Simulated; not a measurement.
## Redistribution: CHCl2I + CH2BrCl → CH2ClI + CHBrCl2

Species: CHCl2I (dichloroiodomethane) `ClC(Cl)I`, singlet; CH2BrCl (bromochloromethane) `ClCBr`, singlet; CH2ClI (chloroiodomethane) `ClCI`, singlet; CHBrCl2 (bromodichloromethane) `ClC(Cl)Br`, singlet. The partners trade Cl for H; both sit on C, so the bond types are kept.

Shapes, held fixed at every level: PBE0-D4/def2-TZVP. Programs: an electronic-structure code. The zero-point and thermal change to 298 K, harmonic and unscaled (PBE0-D4/def2-TZVP), is -0.3 kJ/mol.

| level | kind | ΔH(298 K) (kJ/mol) | less CCSD(T)/def2-TZVPP | core time (sum over the molecules) |
| --- | --- | --- | --- | --- |
| HF/def2-SVP | Hartree–Fock | -2.1 | -0.8 | – |
| HF/def2-TZVPP | Hartree–Fock | -1.6 | -0.3 | – |
| SPW92/def2-TZVPP | LDA | -1.8 | -0.5 | 12 s |
| PBE0-D4/def2-TZVPP | global hybrid | -1.1 | +0.2 | 24 s |
| wB97M-V/def2-TZVPP | range-separated hybrid | -1.4 | -0.1 | 84 s |
| B2PLYP/def2-TZVPP | double hybrid | -1.0 | +0.3 | 40 s |
| CCSD(T)/def2-TZVPP | coupled cluster or CI | -1.3 | 0.0 | 2.7 min |

The highest level, CCSD(T)/def2-TZVPP, gives ΔH(298 K) = -1.3 kJ/mol; the levels span -2.1 to -1.0. That is about zero within the method's error. The column of differences is taken from that level and isn't an error. No measured value is set beside it here. For atoms past krypton def2 sets carry core potentials with scalar relativity. Relativity is left out for Br unless named. Correlated rows may include outer-core shells of Br, I, which these sets cover unevenly. Core time is wall time times threads, on shared x86 and Arm servers, and rough.

Time and hardware: 28 timed runs behind this (inputs of 5 atoms) took 0.45 to 50 s of wall time each (median 3.1 s), on 2 to 4 threads of Arm Neoverse V1 or Arm Neoverse V2 (where recorded). Among them: CCSD(T)/def2-SVP single point (4 runs), 0.6 to 2.2 s each; PBE0-D4/def2-TZVP vibrational analysis (4 runs), 15 to 50 s each. The times give a sense of scale, and aren't a controlled comparison. Some hosts were shared, and the program was a development build.
